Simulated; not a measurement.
A set of 12 reactions (group exchange), with CCSD(T)/CBS values in kJ/mol:

```csv
reaction,ΔE
`B[SiH](C)[SiH3]` + `CI` → `C[SiH]([SiH3])I` + `BC`,-163.2
`CO[SiH2]CS` + `C=C(F)S[SiH3]` → `CO[SiH2]S[SiH3]` + `C=C(F)CS`,-97.2
`CSBO[SiH3]` + `C=O` → `O=CBO[SiH3]` + CH₃SH,78.9
`N[CH2][SnH2][NH2]` + SiH₄ → `[NH2][SnH2][CH2][SiH3]` + NH₃,-103.3
`C=COC(=C)N` + `CC1CO1` → `C=CCC1CO1` + `C=C(N)O`,-36.3
`[OH][Sn][Cl]` + `C#CCOC` → `C[O][Sn][OH]` + `C#CCCl`,52.5
`[OH][GeH2][SeH]` + `C#C` → `C#C[SeH]` + `[OH][GeH3]`,113.3
`C[C@H](F)[Si@H](F)Cl` + `CS[SiH2]O` → `O[SiH2][SiH](F)Cl` + `CSC(C)F`,97.6
`[CH3][Zn][O]C=N` + `CCC(C)F` → `C[CH2][Zn][CH3]` + `CC(F)OC=N`,107.3
`[Cl][Al]([Cl])[SeH]` + `[CH3][Al]([OH])[F]` → `[OH][Al]([F])[CH2][SeH]` + `[Cl][AlH][Cl]`,163.8
`C[O][Ga]([F])[SH]` + `[CH2]1[AlH][AlH]1` → `C[CH]1[AlH][AlH]1` + `[OH][Ga]([F])[SH]`,-49.2
`[SiH3]C1BN1` + `C=C[SiH](F)F` → `F[SiH](F)/C=C\[SiH3]` + `B1CN1`,6.2
```

Gas-phase electronic energies from the program, PBE0-D4/def2-TZVP geometries. CCSD(T)/CBS is the MP2 limit (def2-TZVPP, def2-QZVPP) plus CCSD(T) − MP2 in def2-TZVPP, frozen cores. This one scheme is used for every species. DFT in def2-TZVPP. B3LYP here is the variant with VWN-RPA as its local correlation; programs differ in this. Elements past krypton have def2 core potentials. For Ga, Ge, I, Se, Sn outer-core shells are correlated without core-valence functions, which leaves a few kJ/mol of doubt a bond. Scalar relativity is left out up to krypton. One conformer a species, not always the lowest. Close contacts that the SMILES don't draw, and that count in the energies: Se···Al 2.74 Å in `[OH][Al]([F])[CH2][SeH]`.

(1) Give the mean, mean absolute and largest difference (level minus CCSD(T)/CBS, kJ/mol) for: PBE-D4, r2SCAN-D4, B3LYP-D4, ωB97X-V, B2PLYP, PBE, r2SCAN, PBE0, B3LYP, HF/def2-TZVPP, MP2/def2-TZVPP, SCS-MP2/def2-TZVPP, HF/def2-QZVPP, HF/CBS(def2). (Best estimate.)

The largest T1 diagnostic in the set is 0.017, for `C[O][Sn][OH]` (customary mark 0.02).

CCSD(T)/CBS is a level of theory with its own doubt, and the functionals carry their triple-zeta basis error, so these figures describe this set and don't rank the functionals.

Results:

(1) Computed: 
| level | mean | mean absolute | largest |
| --- | --- | --- | --- |
| PBE-D4 | -0.2 | 6.9 | -12.7 |
| r2SCAN-D4 | 1.2 | 3.2 | 8.1 |
| B3LYP-D4 | 1.6 | 4.3 | 10.1 |
| ωB97X-V | 0.4 | 4.0 | 8.6 |
| B2PLYP | 1.8 | 3.2 | 8.1 |
| PBE | 0.7 | 7.4 | -12.6 |
| r2SCAN | 1.4 | 3.3 | 8.4 |
| PBE0 | 0.7 | 4.6 | -9.7 |
| B3LYP | 3.2 | 6.0 | 14.8 |
| HF/def2-TZVPP | 5.6 | 8.7 | 23.4 |
| MP2/def2-TZVPP | -1.4 | 3.7 | -7.9 |
| SCS-MP2/def2-TZVPP | -0.2 | 2.6 | -8.3 |
| HF/def2-QZVPP | 5.7 | 8.9 | 23.5 |
| HF/CBS(def2) | 5.7 | 8.9 | 23.6 |

Wall times of runs on species here (4 to 14 atoms): PBE-D4/def2-TZVPP single point (48 runs), 0.4 to 6.5 s each on 2 to 4 threads, plus one NVIDIA H100 GPU for one of the runs; r2SCAN-D4/def2-TZVPP single point (48 runs), 0.65 to 15 s each on 2 to 4 threads, plus one NVIDIA H100 GPU for one of the runs; MP2/def2-QZVPP single point (33 runs), 3.5 to 37 s each on 2 to 4 threads, plus one NVIDIA H100 GPU for 2 of the runs; PBE0-D4/def2-TZVP vibrational analysis (37 runs), 4 s to 3.7 min each on 2 to 4 threads, plus one NVIDIA H100 GPU for 2 of the runs. They ran on various AMD EPYC, Arm Neoverse and Intel Xeon processors (where recorded). Some hosts and some GPUs were shared, and the program was a development build.
